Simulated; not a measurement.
Program: an electronic-structure code. Geometries: PBE0-D4/def2-TZVP. ΔE: electronic, gas phase. CBS: MP2 limit from def2 TZ/QZ plus the TZ coupled-cluster correction, frozen cores. DFT in def2-TZVPP. HSE06 is defined as in plane-wave codes. Scalar relativity is left out up to krypton. One conformer a species, not always the lowest.

`F[SiH2][AlH2]` + `C[O][Zn][F]` → `F[SiH](F)[AlH2]` + `C[O][ZnH]`  (redistribution)

(1) Is it downhill or uphill in electronic energy at CCSD(T)/CBS, and by how much? (Estimate.)

(2) What do these levels give: r2SCAN0-D4, B2PLYP, PBE, r2SCAN, HSE06, LC-ωPBE, SCS-MP2/def2-TZVPP, CCSD/def2-TZVPP, HF/def2-QZVPP, SCS-MP2/def2-QZVPP, MP2/CBS(def2), CCSD/CBS(def2)? (Estimate.)

Largest T1 diagnostic among the species: 0.017.

## Answers

(1) The calculation gave: Downhill: ΔE = -20.0 kcal/mol.

(2) Computed: r2SCAN0-D4 -22.5, B2PLYP -21.7, PBE -20.5, r2SCAN -21.9, HSE06 -21.1, LC-ωPBE -20.8, SCS-MP2/def2-TZVPP -21.3, CCSD/def2-TZVPP -21.4, HF/def2-QZVPP -20.1, SCS-MP2/def2-QZVPP -20.1, MP2/CBS(def2) -20.5, CCSD/CBS(def2) -19.9 kcal/mol.

From BLYP to BHLYP (50 % exact exchange), in def2-TZVPP and without D4, ΔE moves by −1.5 kcal/mol. Leaving LDA and LC-ωPBE aside and taking each functional with its dispersion term where it has one, the values, not all of them listed here, spread over 2.4 kcal/mol, from ωB97M-V to revPBE-D4. LDA lies −3.2 kcal/mol from PBE without D4. At CCSD(T), def2-SVP lies +3.0 kcal/mol from the extrapolated value and def2-TZVPP −1.5 kcal/mol.

Wall-clock times of runs on species here (7 atoms): revPBE-D4/def2-TZVPP single point (4 runs), 1.4 to 23 s each; LC-wPBE/def2-TZVPP single point (4 runs), 1.7 to 35 s each; wB97M-V/def2-TZVPP single point (4 runs), 6.5 to 32 s each; PBE0-D4/def2-TZVP relaxation (4 runs), 14 s to 6.3 min each. They ran on 2 threads of various AMD EPYC, Arm Neoverse and Intel Xeon processors (where recorded). Some hosts were shared, and the program was a development build.
